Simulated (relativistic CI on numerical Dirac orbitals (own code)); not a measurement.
**Hyperfine structure of Pa²²⁺, mass number 231**

Method of calculation: Dirac-Coulomb-Breit CI, separate exchange-only KLI orbitals for each configuration, model QED, unscaled Slater integrals (own radial code, finite nucleus).

Configurations in the expansion (outside the closed core [Kr] 4d10 4f14): 5s2.5p6.5d, 5s2.5p6.5f, 5s2.5p5.5d2, 5s2.5p6.6s, 5s.5p6.5d2, 5s2.5p6.5g, 5s2.5p5.5d.5f, 5s2.5p6.6p, 5s.5p6.5d.5f, 5s2.5p5.5d.5g, 5s2.5p6.6d, 5s2.5p5.5d.6s, 5p6.5d3, 5p5.5d4, 5p5.5d3.5f. Double excitations out of closed p, d and f shells are left out; levels of such configurations are missing from the list, as are those of other unlisted configurations, and high levels can miss mixing partners. These lack a partner that the ground configuration has and come out too high: 5s2.5p5.5d.5g, 5s2.5p5.5d.6s.

Nuclear spin I = 3/2, μ = 1.99 μN, Q = -1.72 b (tables of Stone and Pyykkö). The electronic factors are computed for point nuclear moments, without core polarisation or the Bohr-Weisskopf and QED corrections.

```json
{"Level": "5s2.5p6.5d 2D_3/2", "E (cm⁻¹)": "0", "A (MHz)": "16140", "B (MHz)": "-15500"}
{"Level": "5s2.5p6.5d 2D_5/2", "E (cm⁻¹)": "81204", "A (MHz)": "6208", "B (MHz)": "-16900"}
{"Level": "5s2.5p5.5d2 4D°_1/2", "E (cm⁻¹)": "759222", "A (MHz)": "188.3", "B (MHz)": ""}
{"Level": "5s2.5p5.5d2 4G°_9/2", "E (cm⁻¹)": "842841", "A (MHz)": "17840", "B (MHz)": "91200"}
{"Level": "5s2.5p5.5d2 2H°_11/2", "E (cm⁻¹)": "861145", "A (MHz)": "16800", "B (MHz)": "74600"}
```

Levels with J = 0, under 50 % of one LS term, or S terms without an open s electron are left out. Small factors come from cancelling terms and can be off by tens of per cent or more.

At this charge energies of transitions that change n are usually good to better than 1 %, and those within a shell (Δn = 0) to a few per cent.

(1) Give the hyperfine levels of 5s2.5p6.5d 2D_3/2 relative to its centre of gravity.

Answers

(1) With K = F(F + 1) − I(I + 1) − J(J + 1), E = AK/2 + B[¾K(K + 1) − I(I + 1)J(J + 1)]/[2I(2I − 1)J(2J − 1)]: F = 0: -79890, F = 1: -48260, F = 2: -484.5, F = 3: 32440 MHz.

LS names give the leading component of a level, which can be under half, so a name can repeat, a term be missing and a line seem to break the LS rules.

Timing: the calculation behind this needed 1.7 s of wall time on one thread of Arm Neoverse V2. The host was shared with other jobs.
